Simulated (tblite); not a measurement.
HO3S, charge -1, singlet, geometry from GFN2-xTB (a state made from the parent by changing its charge); GFN1-xTB (tblite).

Here is a job for tblite.
```
$ tblite run mol.xyz --method gfn1 --charge -1 --spin 0 --spin-polarized --json tblite.json --no-restart

# file mol.xyz
5

O     -0.30337657     1.37094129     0.14916757
S     -0.22682072    -0.02602722    -0.35122204
O     -0.98528832    -0.96344190     0.49967529
O      1.51716200    -0.40113072    -0.00777511
H      1.80115449     0.36548603     0.49101065
```

Task: What does tblite print? Leave out banner, timings and long lists.

Result: 
```
xTB calculator
 | screened Coulomb repulsion
 | Coulomb electrostatics
 |  * isotropic Klopman-Ohno-Mataga-Nishimoto electrostatics
 |  * onsite third-order electrostatics
 | DFT-D3(BJ) dispersion correction
 | Interactions (1)
 | [1] spin polarization

halogen bonding energy    0.0000000000000E+00 Eh
repulsion energy          5.9364304889662E-02 Eh
dispersion energy        -1.1388377990150E-03 Eh
interaction energy        0.0000000000000E+00 Eh
number of electrons       2.6000000000000E+01 e
integral cutoff           1.9731147476801E+01 bohr

------------------------------------------------------------
  cycle        total energy    energy error   density error
------------------------------------------------------------
      1     -17.47314831147  -1.7531374E+01   6.9138389E-01
      2     -17.91097864064  -4.3783033E-01   3.9795937E-01
      3     -18.16305358389  -2.5207494E-01   3.3338091E-01
      4     -18.53125510233  -3.6820152E-01   3.2960319E-02
      5     -18.53318987754  -1.9347752E-03   2.3131379E-02
      6     -18.53487841655  -1.6885390E-03   5.2413671E-03
      7     -18.53499815103  -1.1973448E-04   1.8398095E-03
      8     -18.53500691277  -8.7617458E-06   9.8096034E-04
      9     -18.53501192322  -5.0104443E-06   1.3402602E-05
     10     -18.53501192385  -6.3237948E-10   3.0862346E-06
------------------------------------------------------------

electronic energy        -1.8593237390939E+01 Eh
total energy             -1.8535011923848E+01 Eh

Post processing:
 | Mayer-Wiberg bond orders

[Info] JSON dump of results written to 'tblite.json'
```
